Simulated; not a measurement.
Results of a calculation; reference values are marked as such.
Ta2+, 71 electrons, occupied as [Kr] 4d10 4f14 5s2 5p5 5d3 5f1 (not the ground configuration).

Level of theory: scalar-relativistic Kohn-Sham, MS2 meta-GGA, spin-polarised, spherical densities, finite nucleus; open shells are filled with parallel spins first (spin-orbit coupling, left out, can overturn this in heavy ions); meta-GGA in the generalised Kohn-Sham scheme; Fermi nuclear charge, rms radius 5.3507 fm (a radial shooting solver on a logarithmic mesh with Libxc functionals).

Energy parts (eV):
total: -424472.36
kinetic: 466260.49
electron-nucleus: -1046498.47
Hartree: 164292.13
exchange-correlation: -8526.51

Orbitals (lengths in bohr, moments of r in powers of bohr; r(max) is where P^2 peaks):
| orbital | occ. | eigenvalue (eV) | r(max) |
|---|---|---|---|
| 1s up | 1 | -67423.33 | 0.01167 |
| 1s down | 1 | -67423.23 | 0.01167 |
| 2s up | 1 | -11614.50 | 0.06680 |
| 2s down | 1 | -11614.37 | 0.06680 |
| 2p up | 3 | -10176.48 | 0.05478 |
| 2p down | 3 | -10176.32 | 0.05478 |
| 3s up | 1 | -2685.544 | 0.1884 |
| 3s down | 1 | -2685.505 | 0.1884 |
| 3p up | 3 | -2256.264 | 0.1864 |
| 3p down | 3 | -2256.185 | 0.1864 |
| 3d up | 5 | -1756.418 | 0.1521 |
| 3d down | 5 | -1756.256 | 0.1521 |
| 4s up | 1 | -570.4954 | 0.4290 |
| 4s down | 1 | -570.2185 | 0.4291 |
| 4p up | 3 | -429.4514 | 0.4496 |
| 4p down | 3 | -429.2052 | 0.4497 |
| 4d up | 5 | -248.8950 | 0.4615 |
| 4d down | 5 | -248.5958 | 0.4617 |
| 4f up | 7 | -50.1794 | 0.4417 |
| 4f down | 7 | -49.5086 | 0.4413 |
| 5s up | 1 | -98.7962 | 0.9882 |
| 5s down | 1 | -96.1897 | 0.9825 |
| 5p up | 3 | -64.8083 | 1.121 |
| 5p down | 2 | -61.6785 | 1.111 |
| 5d up | 3 | -26.0392 | 1.478 |
| 5d down | 0 | -22.6109 | 1.472 |
| 5f up | 1 | -6.5087 | 4.706 |

The highest occupied level is 5f up at -6.509 eV. The configuration is held as typed, so some empty levels lie below it. The spin density at the nucleus is -16.15 e/bohr^3 (1s -0.84, 2s -1.22, 3s 1.48, 4s 3.82, 5s -19.39). Spin moment in Bohr magnetons: 5. The electron density at the nucleus is 1.394e+06 e/bohr^3 (large components only).

Cost: the calculation behind this took 0.25 s on one thread (processor not recorded).
